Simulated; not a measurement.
Reactions of CH8BClSi2 (`BC([SiH3])[SiH2]Cl`).

Program: an electronic-structure code. Geometries: PBE0-D4/def2-TZVP. ΔE: electronic, gas phase. CCSD(T)/CBS adds triple-zeta CCSD(T) − MP2 to the extrapolated MP2 energy (def2 sets, frozen cores). This one scheme is used for every species. Functionals use def2-TZVPP. def2 core potentials past Kr. For As, Ge, Te outer-core shells are correlated without core-valence functions, which leaves a few kJ/mol of doubt a bond. Scalar relativity is left out up to krypton. One conformer a species, not always the lowest.

| reaction | CCSD(T)/CBS(def2) (eV) |
| --- | --- |
| `BC([SiH3])[SiH2]Cl` + `C=C[SiH](N)Cl` → `C=C[SiH](Cl)N[SiH2]Cl` + `BC[SiH3]` | ? |
| `BC([SiH3])[SiH2]Cl` + `O[Si]S` → `[SiH3]O[Si]S` + `BC[SiH2]Cl` | -0.86 |
| `BC([SiH3])[SiH2]Cl` + `C[NH][GeH2][Cl]` → `C[N]([SiH2]Cl)[GeH2][Cl]` + `BC[SiH3]` | -0.50 |
| `BC([SiH3])[SiH2]Cl` + `FC([SiH3])S` → `BSC(F)[SiH3]` + `[SiH3]C[SiH2]Cl` | -0.67 |
| `BC([SiH3])[SiH2]Cl` + `SBS` → `BSBS` + `[SiH3]C[SiH2]Cl` | -0.50 |
| `BC([SiH3])[SiH2]Cl` + `C1[SiH2][AsH]1` → `[SiH3][As]1C[SiH2]1` + `BC[SiH2]Cl` | -0.25 |
| `BC([SiH3])[SiH2]Cl` + PH₃ → `P[SiH2]Cl` + `BC[SiH3]` | 0.03 |
| `BC([SiH3])[SiH2]Cl` + H₂Te → `B[TeH]` + `[SiH3]C[SiH2]Cl` | -0.53 |
| `BC([SiH3])[SiH2]Cl` + `O[SiH2]S` → `O[SiH2]S[SiH2]Cl` + `BC[SiH3]` | ? |
| `BC([SiH3])[SiH2]Cl` + NH₃ → `NC([SiH3])[SiH2]Cl` + BH₃ | ? |

Task: Fill in the missing values. (Best estimate.)

Result: The calculation gave: `BC([SiH3])[SiH2]Cl` + `C=C[SiH](N)Cl` → `C=C[SiH](Cl)N[SiH2]Cl` + `BC[SiH3]`: -0.46 eV; `BC([SiH3])[SiH2]Cl` + `O[SiH2]S` → `O[SiH2]S[SiH2]Cl` + `BC[SiH3]`: -0.48 eV; `BC([SiH3])[SiH2]Cl` + NH₃ → `NC([SiH3])[SiH2]Cl` + BH₃: +1.49 eV.

Largest T1 diagnostic: 0.015, for `B[TeH]`.

Wall times of runs on species here (3 to 14 atoms): PBE0-D4/def2-TZVPP single point (25 runs), 0.25 to 6.5 s each on 2 to 4 threads, plus one NVIDIA H100 GPU for 2 of the runs; PBE0-D4/def2-TZVP vibrational analysis (20 runs), 1.5 s to 3.5 min each on 2 to 4 threads. They ran on various AMD EPYC, Arm Neoverse and Intel Xeon processors (where recorded). Some hosts and some GPUs were shared, and the program was a development build.
